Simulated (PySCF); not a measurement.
## NMR parameters of ZnMeH

ZnMeH, CH4Zn, point group C3v.

Cartesian coordinates in Å; atom numbers follow the order of the lines, from 1:
```xyz
6

Zn   -0.009    0.007   -1.239
C     0.003    0.000    0.704
H    -0.446    0.917    1.119
H     1.030   -0.072    1.099
H    -0.565   -0.856    1.107
H    -0.012    0.004   -2.790
```

GIAO calculations in PySCF 2.14.0 with density-fitted response routines on the PBE0-D3(BJ)/def2-SVP structure: isolated species, non-relativistic, equivalent atoms averaged; basis pcSseg-1 (pcSseg-2 on Zn).

(1) Give the isotropic shieldings (ppm) with B3LYP, PBE, PBE0.

(2) And the chemical shifts, against references computed in the same way?

(3) Which part of the shielding of Zn1 depends on the functional?

(4) What couplings does PBE/pcJ-1 (pcSseg-1 on Zn) give?

Answers

(1) 
```tsv
atoms	environment	B3LYP	PBE	PBE0
Zn1	Zn bonded to C, H	1523	1483	1552
C2	carbon bonded to Zn, 3 H	190.2	189.7	196.2
H6	hydrogen on a Zn bonded to C	26.97	26.68	26.90
H3/H4/H5	hydrogen on a carbon bonded to Zn	31.71	31.47	31.64
HOMO–LUMO gap (eV)	–	7.74	6.31	8.29
```

(2) 
```json
{"atoms": "C2", "nucleus, reference": "¹³C, TMS", "B3LYP": "-11.0", "PBE": "-9.7", "PBE0": "-11.8"}
{"atoms": "H6", "nucleus, reference": "¹H, TMS", "B3LYP": "4.41", "PBE": "4.52", "PBE0": "4.37"}
{"atoms": "H3/H4/H5", "nucleus, reference": "¹H, TMS", "B3LYP": "-0.33", "PBE": "-0.28", "PBE0": "-0.38"}
```

(3) Diamagnetic: B3LYP 2521, PBE 2521, PBE0 2521 ppm; paramagnetic: B3LYP -998, PBE -1038, PBE0 -969 ppm. The diamagnetic part, set mainly by inner electrons, hardly moves; the paramagnetic part goes with low-lying magnetically allowed excitations and carries the spread.

(4) ¹J(C2,H3) = 120.2, ²J(C2,H6) = 48.3, ²J(H3,H4) = -12.3, ³J(H3,H6) = -3.5 Hz (averaged over equivalent pairs; isotopes ¹³C, ¹H).

Wall times with 6 atoms in the input: B3LYP/pcSseg-1 Zn:pcSseg-2 NMR shielding, 3.2 s; PBE0/pcSseg-1 Zn:pcSseg-2 NMR shielding, 5.1 s; PBE/pcJ-1 Zn:pcSseg-1 indirect spin-spin coupling, 5.2 s; PBE/pcSseg-1 Zn:pcSseg-2 NMR shielding, 5.2 s. They ran on one thread (processor not recorded). This isn't a like-for-like benchmark.
